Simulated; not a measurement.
Problem. The table gives one normalised radial function P(r) = r R(r) (large component) of Bk10+ in [Hg] 5f5 6p2 (r in bohr). Method: Dirac Kohn-Sham, PBE, spin-unpolarised, spherical densities, finite nucleus; open shells are shared between the two j in proportion to 2j + 1; Fermi nuclear charge, rms radius 5.82 fm (estimated from 0.836 A^(1/3) + 0.57 fm); computed with a radial shooting solver on a logarithmic mesh with Libxc functionals.

r           P
0.001676   0.0000
0.002236   0.0000
0.003006   0.0000
0.004009   0.0000
0.00539    0.0000
0.007247   0.0001
0.009666   0.0002
0.013      0.0006
0.01747    0.0017
0.0233     0.0046
0.03133    0.0119
0.04212    0.0293
0.05618    0.0665
0.07554    0.1413
0.1007     0.2636
0.1355     0.4313
0.1821     0.5755
0.2429     0.5690
0.3266     0.2891
0.4391    -0.2493
0.5856    -0.8061
0.7873    -1.1086
1.059     -1.0065
1.412     -0.6514
1.898     -0.2778
2.532     -0.0729
3.404     -0.0089
4.576     -0.0004

Which n and l does it have? It may be an empty orbital.

Solution. n = 5, l = 3: the number of nodes gives n - l - 1 = 1, the rise at small r points to l (for j = l - 1/2 the large component starts outside the nucleus as r^gamma with gamma = sqrt(l^2 - (Z/c)^2) = 2.92 and the r^(l+1) term takes over further out; the orbital of l - 1 with the same j starts with the same power, but with a larger coefficient, and does not steepen), and the extent must fit the shell. The curve is that of 5f5/2; the two j differ most near the nucleus, where j = l - 1/2 has the larger amplitude, and in heavy atoms j = l - 1/2 is also the more compact. 5f5/2: eigenvalue -150.93 eV, 1 radial node at r = 0.387 bohr, <r> = 0.977 bohr, 90 % of the charge inside 1.47 bohr.

The calculation behind this needed 0.18 s of wall time on one thread (processor not recorded).
